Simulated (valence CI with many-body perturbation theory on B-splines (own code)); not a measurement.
E1 line list for Fr⁵⁵⁺

Computed by configuration interaction combined with many-body perturbation theory (CI+MBPT): four valence electrons over a frozen Dirac-Fock core [Ar] 3d10, radial functions for each j: 11 s, 11 p, 10 d, 8 f, 5 g, 2 h, with the one-electron correlation potential Σ1 (screened to all orders), the two-electron term Σ2, the three-electron term Σ3, Breit, model QED; selected single and double excitations, second order for the rest, scaled by the run's own slope (own B-spline code, finite nucleus).

No measured spectrum was set against this ion. As an estimate, large intervals hold to a few tenths of a per cent, small ones and those within an open d or f shell to about a per cent. Among the levels kept, up to 430 cm⁻¹ of a level comes from second order outside the variational space, and about a tenth of that is noise between levels of different J, which matters for small intervals.

Lines 151 to 200 of 587 in falling wavelength, among levels below 9004.0 × 10³ cm⁻¹, chosen from the strongest by gf and those to the six lowest levels. Wavelengths and rates use the calculated energies. Electric multipoles are in the length gauge with retardation, E1 and E2 with the static RPA response of the core. Weak lines are less certain than strong ones. Lines between different terms over intervals too small for the method are left out, as are lines whose strength nearly cancels. The highest levels of a list are the least certain.

Levels are named by their leading jj configuration (3d3/2^4 stands for four electrons in 3d with j = 3/2), which in mixed levels can hold well under half, so a name can repeat and another be missing. Letters in brackets count levels of one name in rising energy.

| λ vac (Å) | Upper | Lower | A (s⁻¹) | S (a.u.) with core polarisation | S without |
| --- | --- | --- | --- | --- | --- |
| 49.55 | (4s 4p1/2 4d5/2^2) J=1 | (4s 4p1/2 4p3/2 4d5/2) J=0 | 3.19e+11 | 5.76e-02 | 6.03e-02 |
| 49.51 | (4s 4p1/2 4p3/2 4d5/2) J=3 [a] | (4s 4p1/2 4p3/2^2) J=3 | 1.05e+11 | 4.41e-02 | 4.62e-02 |
| 49.49 | (4s 4p1/2 4d5/2^2) J=3 [b] | (4s 4p1/2 4p3/2 4d5/2) J=3 [d] | 1.61e+11 | 6.73e-02 | 7.06e-02 |
| 49.45 | (4s 4p1/2 4p3/2 4f5/2) J=2 [b] | (4s 4p1/2 4p3/2 4d3/2) J=1 [d] | 9.71e+10 | 2.90e-02 | 3.04e-02 |
| 49.41 | (4s 4p1/2 4d3/2 4d5/2) J=2 [b] | (4s 4p1/2 4p3/2 4d3/2) J=2 [b] | 1.36e+11 | 4.05e-02 | 4.24e-02 |
| 49.38 | (4s^2 4d3/2 4d5/2) J=4 | (4s^2 4p3/2 4d3/2) J=3 | 9.64e+10 | 5.16e-02 | 5.42e-02 |
| 49.38 | (4s 4p1/2 4d5/2^2) J=1 | (4s 4p1/2 4p3/2 4d5/2) J=1 [c] | 4.94e+11 | 8.80e-02 | 9.23e-02 |
| 49.34 | (4s 4p1/2 4p3/2 4f7/2) J=4 [c] | (4s 4p1/2 4p3/2 4d5/2) J=3 [a] | 5.35e+10 | 2.85e-02 | 2.98e-02 |
| 49.30 | (4s 4p1/2 4p3/2 4f7/2) J=3 [c] | (4s 4p1/2 4p3/2 4d5/2) J=3 [b] | 1.37e+11 | 5.68e-02 | 5.95e-02 |
| 49.28 | (4s^2 4d3/2 4d5/2) J=3 | (4s^2 4p3/2 4d3/2) J=2 | 1.30e+11 | 5.38e-02 | 5.65e-02 |
| 49.26 | (4s^2 4p3/2 4d5/2) J=2 | (4s^2 4p3/2^2) J=2 | 3.65e+11 | 1.08e-01 | 1.13e-01 |
| 49.21 | (4s 4p1/2 4d3/2 4d5/2) J=5 | (4s 4p1/2 4p3/2 4d3/2) J=4 | 1.33e+11 | 8.57e-02 | 8.99e-02 |
| 49.19 | (4s 4p1/2 4d3/2 4d5/2) J=3 [a] | (4s 4p1/2 4p3/2 4d3/2) J=3 [a] | 1.37e+11 | 5.61e-02 | 5.88e-02 |
| 49.09 | (4s 4p1/2 4d3/2 4d5/2) J=3 [c] | (4s 4p1/2 4p3/2 4d3/2) J=2 [c] | 1.40e+11 | 5.72e-02 | 5.99e-02 |
| 49.03 | (4s 4p1/2 4d5/2^2) J=0 | (4s 4p1/2 4p3/2 4d5/2) J=1 [b] | 6.58e+11 | 3.82e-02 | 4.01e-02 |
| 48.98 | (4s^2 4d5/2^2) J=4 | (4s^2 4p3/2 4d5/2) J=3 | 1.30e+12 | 6.77e-01 | 7.09e-01 |
| 48.97 | (4s 4p1/2 4d3/2 4d5/2) J=1 [c] | (4s 4p1/2 4p3/2 4d3/2) J=1 [d] | 2.24e+11 | 3.89e-02 | 4.07e-02 |
| 48.95 | (4s^2 4d5/2^2) J=2 | (4s^2 4p3/2 4d5/2) J=3 | 1.64e+11 | 4.73e-02 | 4.96e-02 |
| 48.89 | (4s 4p1/2 4d5/2^2) J=3 [a] | (4s 4p1/2 4p3/2 4d5/2) J=4 [c] | 7.55e+10 | 3.05e-02 | 3.20e-02 |
| 48.88 | (4s 4p1/2 4p3/2 4f7/2) J=4 [d] | (4s 4p1/2 4p3/2 4d5/2) J=3 [a] | 1.22e+11 | 6.33e-02 | 6.62e-02 |
| 48.83 | (4s 4p1/2 4d3/2 4d5/2) J=4 [a] | (4s 4p1/2 4p3/2 4d3/2) J=3 [a] | 1.76e+11 | 9.09e-02 | 9.52e-02 |
| 48.81 | (4s 4p1/2 4p3/2 4f5/2) J=4 [c] | (4s 4p1/2 4p3/2 4d5/2) J=4 [a] | 1.19e+11 | 6.12e-02 | 6.42e-02 |
| 48.81 | (4s 4p1/2 4p3/2 4f5/2) J=3 [e] | (4s 4p1/2 4p3/2 4d5/2) J=3 [a] | 6.71e+10 | 2.70e-02 | 2.83e-02 |
| 48.80 | (4s^2 4p1/2 4d5/2) J=2 | (4s^2 4p1/2 4p3/2) J=2 | 8.22e+10 | 2.36e-02 | 2.47e-02 |
| 48.76 | (4s 4p1/2 4d3/2 4d5/2) J=3 [c] | (4s 4p1/2 4p3/2 4d3/2) J=3 [b] | 7.58e+10 | 3.03e-02 | 3.18e-02 |
| 48.70 | (4s 4p1/2 4p3/2 4d5/2) J=2 [a] | (4s 4p1/2 4p3/2^2) J=2 [a] | 3.78e+11 | 1.08e-01 | 1.13e-01 |
| 48.68 | (4s 4p1/2 4d5/2^2) J=4 [a] | (4s 4p1/2 4p3/2 4d5/2) J=3 [b] | 3.50e+11 | 1.80e-01 | 1.88e-01 |
| 48.60 | (4p1/2^2 4p3/2 4d5/2) J=1 | (4p1/2^2 4p3/2^2) J=0 | 4.82e+11 | 8.19e-02 | 8.58e-02 |
| 48.60 | (4s^2 4d3/2 4d5/2) J=2 | (4s^2 4p3/2 4d3/2) J=1 | 1.55e+11 | 4.40e-02 | 4.62e-02 |
| 48.58 | (4s^2 4p1/2 4d5/2) J=3 | (4s^2 4p1/2 4p3/2) J=2 | 4.93e+11 | 1.95e-01 | 2.05e-01 |
| 48.56 | (4s 4p1/2 4d3/2 4d5/2) J=4 [b] | (4s 4p1/2 4p3/2 4d3/2) J=4 | 7.20e+10 | 3.66e-02 | 3.84e-02 |
| 48.55 | (4s 4p1/2 4p3/2 4f7/2) J=3 [b] | (4s 4p1/2 4p3/2 4d5/2) J=2 [a] | 6.13e+10 | 2.42e-02 | 2.53e-02 |
| 48.49 | (4s 4p1/2 4d3/2 4d5/2) J=3 [a] | (4s 4p1/2 4p3/2 4d3/2) J=2 [a] | 2.08e+11 | 8.19e-02 | 8.59e-02 |
| 48.43 | (4s 4p1/2 4p3/2 4d5/2) J=0 | (4s 4p1/2 4p3/2^2) J=1 [b] | 6.29e+11 | 3.52e-02 | 3.70e-02 |
| 48.42 | (4s 4p1/2 4p3/2 4d5/2) J=3 [b] | (4s 4p1/2 4p3/2^2) J=3 | 3.04e+11 | 1.19e-01 | 1.25e-01 |
| 48.38 | (4s 4p1/2 4d3/2 4d5/2) J=2 [c] | (4s 4p1/2 4p3/2 4d3/2) J=2 [c] | 9.35e+10 | 2.61e-02 | 2.73e-02 |
| 48.33 | (4s 4p1/2 4d5/2^2) J=2 [b] | (4s 4p1/2 4p3/2 4d5/2) J=1 [b] | 1.83e+11 | 5.09e-02 | 5.33e-02 |
| 48.33 | (4s 4p1/2 4p3/2 4f5/2) J=2 [a] | (4s 4p1/2 4p3/2 4d3/2) J=2 [b] | 1.92e+11 | 5.35e-02 | 5.60e-02 |
| 48.30 | (4s 4p1/2 4p3/2 4d5/2) J=2 [c] | (4s 4p1/2 4p3/2^2) J=1 [b] | 9.25e+10 | 2.57e-02 | 2.69e-02 |
| 48.27 | (4s 4p1/2 4d5/2^2) J=5 | (4s 4p1/2 4p3/2 4d5/2) J=4 [b] | 4.43e+11 | 2.70e-01 | 2.83e-01 |
| 48.22 | (4s 4p1/2 4p3/2 4f7/2) J=3 [c] | (4s 4p1/2 4p3/2 4d5/2) J=3 [a] | 1.11e+11 | 4.32e-02 | 4.52e-02 |
| 48.21 | (4s 4p1/2 4d3/2 4d5/2) J=2 [c] | (4s 4p1/2 4p3/2 4d3/2) J=1 [b] | 1.84e+11 | 5.09e-02 | 5.34e-02 |
| 48.21 | (4s 4p1/2 4d5/2^2) J=2 [a] | (4s 4p1/2 4p3/2 4d5/2) J=1 [a] | 9.54e+10 | 2.64e-02 | 2.76e-02 |
| 48.15 | (4s^2 4d3/2 4d5/2) J=2 | (4s^2 4p3/2 4d3/2) J=2 | 3.08e+11 | 8.49e-02 | 8.90e-02 |
| 48.13 | (4s^2 4d5/2^2) J=0 | (4s^2 4p3/2 4d5/2) J=1 | 1.28e+12 | 7.03e-02 | 7.37e-02 |
| 48.11 | (4s 4p1/2^2 4d5/2) J=3 | (4s 4p1/2^2 4p3/2) J=2 | 4.92e+11 | 1.89e-01 | 1.98e-01 |
| 48.09 | (4s 4p3/2^2 4d5/2) J=3 [b] | (4s 4p3/2^3) J=2 | 6.28e+10 | 2.41e-02 | 2.53e-02 |
| 48.05 | (4s 4p3/2^2 4d5/2) J=1 [b] | (4s 4p3/2^3) J=1 | 8.47e+11 | 1.39e-01 | 1.46e-01 |
| 47.97 | (4s 4p1/2 4d3/2 4d5/2) J=2 [a] | (4s 4p1/2 4p3/2 4d3/2) J=2 [a] | 2.78e+11 | 7.57e-02 | 7.92e-02 |
| 47.96 | (4s 4p1/2 4p3/2 4d5/2) J=2 [c] | (4s 4p1/2 4p3/2^2) J=2 [b] | 1.24e+11 | 3.39e-02 | 3.55e-02 |

The run behind this needed 2.5 min on one thread of Arm Neoverse V1. The host was shared, so the time is rough.
